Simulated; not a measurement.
Consider the ligand exchange at the Si–N bond: `[OH][InH][NH][SiH3]` + `CSS` → `CSS[SiH3]` + `[NH2][InH][OH]`.

Gas-phase electronic energies from the program, PBE0-D4/def2-TZVP geometries. CBS: MP2 limit from def2 TZ/QZ plus the TZ coupled-cluster correction, frozen cores. DFT in def2-TZVPP. B3LYP here is the variant with VWN-RPA as its local correlation; programs differ in this. HSE06 is defined as in plane-wave codes. def2 core potentials past Kr. For In outer-core shells are correlated without core-valence functions, which leaves a few kJ/mol of doubt a bond. One conformer a species, not always the lowest.

**Question.** Is it downhill or uphill in electronic energy at CCSD(T)/CBS, and by how much? (An estimate is asked.)

**Answer.** The calculation gave: Nearly level: ΔE = +0.02 eV.

**Question.** What do these levels give: LDA (SPW92), revPBE-D4, B3LYP-D4, r2SCAN0-D4, ωB97X-V, ωB97M-V, r2SCAN, PBE0, HSE06, CCSD(T)/def2-SVP, MP2/CBS(def2), CCSD/CBS(def2)? (An estimate is asked.)

**Answer.** The calculation gave: LDA (SPW92) -0.07, revPBE-D4 -0.11, B3LYP-D4 0.01, r2SCAN0-D4 0.00, ωB97X-V 0.03, ωB97M-V 0.02, r2SCAN -0.01, PBE0 -0.03, HSE06 -0.03, CCSD(T)/def2-SVP 0.10, MP2/CBS(def2) -0.01, CCSD/CBS(def2) 0.05 eV.

**Question.** What do rigid-rotor, harmonic-oscillator terms from PBE0-D4/def2-TZVP frequencies (298.15 K, 1 bar) make of the CCSD(T)/CBS value? (Estimate.)

**Answer.** The program gave: ΔZPE = +0.05 eV, ΔH = +0.08 eV, ΔS = -3 J/(mol·K), ΔG = +0.09 eV.

Largest T1 diagnostic among the species: 0.016.

At CCSD(T), def2-SVP lies +0.08 eV from the extrapolated value and def2-TZVPP +0.04 eV. The D4 term adds −0.04 eV with B3LYP and −0.02 eV with PBE0; it sums over pairs of atoms, weighted by their polarisabilities, and B3LYP, whose exchange is more repulsive, gets the larger term. From PBE to PBE0 (25 % exact exchange), in def2-TZVPP and without D4, ΔE moves by +0.04 eV.

Wall-clock times of runs on species here (7 to 10 atoms): revPBE-D4/def2-TZVPP single point (4 runs), 1.3 to 3.1 s each; PBE0-D4/def2-TZVPP single point (4 runs), 1.7 to 4.7 s each; r2SCAN0-D4/def2-TZVPP single point (4 runs), 3.5 to 7.5 s each; wB97X-V/def2-TZVPP single point (4 runs), 4.6 to 12 s each; PBE0-D4/def2-TZVP relaxation (4 runs), 13 to 36 s each; PBE0-D4/def2-TZVP vibrational analysis (4 runs), 55 s to 3 min each. They ran on 2 to 4 threads of AMD EPYC 7R13 or Intel Xeon Platinum 8175M (where recorded). Some hosts were shared, and the program was a development build.
